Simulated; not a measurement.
Q: The plutonium ion Pu5+ is in [Rn] 5f(5/2: 3, 7/2: 0). All-electron calculation, Dirac Kohn-Sham, BLYP, spin-unpolarised, spherical densities, finite nucleus; Fermi nuclear charge, rms radius of each element as measured or else 0.836 A^(1/3) + 0.57 fm. Program: a radial shooting solver on a logarithmic mesh with Libxc functionals. Sub-shells are occupied by j as written (lower j first in brackets). One electron is removed from 5f5/2, 6s1/2, 6p3/2, 6p1/2 in turn, with full relaxation. Which removal costs least, and what does each cost?

A: 5f5/2 67.687 eV; 6p3/2 77.873 eV; 6p1/2 90.775 eV; 6s1/2 111.61 eV. The 5f5/2 electron leaves first.

Run times: 5 timed runs behind this took 0.14 to 0.15 s of wall time each (median 0.14 s), on one thread (processor not recorded).
